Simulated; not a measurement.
Reactions of `O=[CH][GaH][F]`.

Computed with an electronic-structure code on PBE0-D4/def2-TZVP structures; ΔE is electronic, products minus reactants. CCSD(T)/CBS is the MP2 limit (def2-TZVPP, def2-QZVPP) plus CCSD(T) − MP2 in def2-TZVPP, frozen cores. This one scheme is used for every species, atoms too. Functionals use def2-TZVPP. No spin–orbit coupling; open shells (•) take unrestricted orbitals. Spin–orbit coupling would lower the free atoms: a little for C, F, O; clearly for Ga. Elements past krypton have def2 core potentials. Bonds to Ga, I, Se are less sure, by a few kJ/mol each and by 10 to 20 or more in all where they break to atoms, as the def2 sets lack core-valence functions. Scalar relativity is left out up to krypton. Each species was taken in one conformer, which may not be the lowest.

| reaction | CCSD(T)/CBS(def2) (eV) |
| --- | --- |
| `O=[CH][GaH][F]` + `S=CS` → `O=CSC=S` + `[F][GaH2]` | -0.26 |
| `O=[CH][GaH][F]` + H₂ → `O=[CH][GaH2]` + H–F | 0.80 |
| `O=[CH][GaH][F]` + HI → `[F][GaH][I]` + `C=O` | ? |
| `O=[CH][GaH][F]` + `C[SeH]` → `C[Se][GaH][F]` + `C=O` | -1.41 |
| `O=[CH][GaH][F]` + H₂O → `[OH][GaH][F]` + `C=O` | -0.87 |
| `O=[CH][GaH][F]` + H₂S → `[F][GaH][SH]` + `C=O` | -1.26 |
| `O=[CH][GaH][F]` + `OC=S` → `O=COC=S` + `[F][GaH2]` | ? |
| `O=[CH][GaH][F]` + NH₃ → `[NH2][GaH][CH]=O` + H–F | 0.36 |
| `O=[CH][GaH][F]` + CH₄ → `[CH3][GaH][CH]=O` + H–F | ? |
| `O=[CH][GaH][F]` → C• + F• + Ga• + 2 H• + O• | 21.90 |

Q: Fill in the missing values. (Best estimate.)

A: The calculation gave: `O=[CH][GaH][F]` + HI → `[F][GaH][I]` + `C=O`: -1.64 eV; `O=[CH][GaH][F]` + `OC=S` → `O=COC=S` + `[F][GaH2]`: -0.36 eV; `O=[CH][GaH][F]` + CH₄ → `[CH3][GaH][CH]=O` + H–F: +1.08 eV.

Largest T1 diagnostic: 0.019, for `O=CSC=S`.

Wall-clock times of runs on species here (2 to 9 atoms): PBE0-D4/def2-TZVPP single point (22 runs), 0.05 to 5.5 s each; PBE0-D4/def2-TZVP relaxation (22 runs), 0.15 s to 4.2 min each; CCSD(T)/def2-TZVPP single point (22 runs), 0.1 s to 2.9 min each; PBE0-D4/def2-TZVP vibrational analysis (22 runs), 0.15 s to 3.1 min each. They ran on 2 to 4 threads of various AMD EPYC, Arm Neoverse and Intel Xeon processors (where recorded). Some hosts were shared with other jobs. The program was a development build.
